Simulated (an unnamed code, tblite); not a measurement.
Cost and result up the ladder for Cd(OMe)2 (C2H6CdO2) (11 atoms). Charge 0, multiplicity 1. Geometry: B3LYP-D4/def2-SVP.

```
atom   x (Å)   y (Å)   z (Å)
 Cd1  -0.004  -0.001   0.004
  O2  -0.860  -1.489  -0.974
  C3  -0.492  -2.831  -0.815
  H4   0.564  -3.044  -1.084
  H5  -1.119  -3.450  -1.486
  H6  -0.649  -3.222   0.213
  O7   0.853   1.488   0.981
  C8   0.493   2.831   0.814
  H9   0.644   3.213  -0.219
 H10   1.130   3.451   1.475
 H11  -0.560   3.053   1.090
```

The unnamed code on 4 threads of Arm Neoverse V1 on a shared host; xTB runs through tblite. Times are rough, summed over both states, and most runs start from the orbitals of an earlier one. PBE0-D4/def2-TZVP serves as the yardstick here, not as an exact answer. The other state is a triplet.

In the def2 sets Cd takes a core potential; there is no spin–orbit coupling. The xTB rows come from tblite.

xTB has no spin-polarisation term.

| level | functions | wall time | vertical triplet (eV) | difference from PBE0-D4/def2-TZVP (eV) |
| --- | --- | --- | --- | --- |
| GFN2-xTB | 26 | – | 3.49 | -0.18 |
| GFN1-xTB | 32 | – | 3.87 | 0.19 |
| PBE-D4/def2-TZVP | 200 | 4.9 s | 3.15 | -0.53 |
| r2SCAN-D4/def2-TZVP | 200 | 11 s | 3.30 | -0.38 |
| PBE0-D4/def2-TZVP | 200 | 11 s | 3.67 | 0.00 |
